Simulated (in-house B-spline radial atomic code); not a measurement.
Lr⁺. Computed with a B-spline radial atomic code. Model: all-electron spherical atom, spin shells full or empty, radial basis limit, no spin-orbit coupling, Breit or QED, empty-state partial waves extrapolated as (l+1/2)^-4, RPA, G0W0 and static COHSEX of the highest shell as one setting changes (uncorrelated shells keep exact exchange).

Without the two-electron picture change, core correlation of heavy ions comes too large.

Given: element Lr; charge 1; filled core Rn; hamiltonian one-electron scalar X2C; mean-field start Hartree-Fock; highest l of empty states 9; nuclear rms radius 5.9465 fm; highest mean-field shell 7s.

Shell: 5f 7 7, 7s 1 1 (electrons up and down).

| lowest nl shells left uncorrelated | RPA correlation energy (hartree) | G0W0 level (eV) | G0W0 minus most complete (meV) | COHSEX level (eV) | removal by RPA minus most complete (meV) |
| --- | --- | --- | --- | --- | --- |
| 0 | -9.3591 | -14.52 | 0 | -15.684 | 0 |
| 1 | -9.0029 | -14.52 | 0 | -15.684 | 0 |
| 2 | -8.7646 | -14.521 | -0.2 | -15.684 | 0.2 |
| 3 | -8.091 | -14.52 | 0.1 | -15.684 | 0 |
| 4 | -7.8854 | -14.521 | -0.7 | -15.686 | 0.8 |
| 5 | -7.2414 | -14.521 | -0.4 | -15.686 | 0.3 |
| 6 | -6.1524 | -14.519 | 1.7 | -15.682 | -1.1 |
| 7 | -5.9667 | -14.522 | -1.5 | -15.689 | 1.7 |
| 8 | -5.4023 | -14.522 | -1.2 | -15.69 | 0.6 |
| 9 | -4.412 | -14.516 | 4.3 | -15.682 | -2.1 |
| 10 | ? | ? | ? | ? | ? |
| 11 | ? | ? | ? | ? | ? |
| 12 | -2.4005 | -14.505 | 15.8 | -15.677 | -7.9 |
| 13 | -1.5749 | -14.487 | 33.5 | -15.644 | -22.7 |
| 14 | -1.4119 | -14.507 | 13.3 | -15.685 | -27.6 |
| 15 | -0.85173 | -14.301 | 219.9 | -15.435 | -215.7 |
| 16 | -0.035322 | -13.897 | 623.6 | -14.801 | -610 |

(1) What follows for lowest nl shells left uncorrelated = 11?

(2) What follows for lowest nl shells left uncorrelated = 10?

## Answers

(1) RPA correlation energy -2.8589 hartree; G0W0 level -14.504 eV; G0W0 minus most complete 16.3 meV; COHSEX level -15.67 eV; removal by RPA minus most complete -6.9 meV.

(2) RPA correlation energy -3.0015 hartree; G0W0 level -14.497 eV; G0W0 minus most complete 23 meV; COHSEX level -15.654 eV; removal by RPA minus most complete -12.9 meV.

Run times: 17 timed runs behind this needed 3.9 to 36 s of wall time each (median 20 s), on one thread of Arm Neoverse N1. The hosts were shared, so the times are rough.
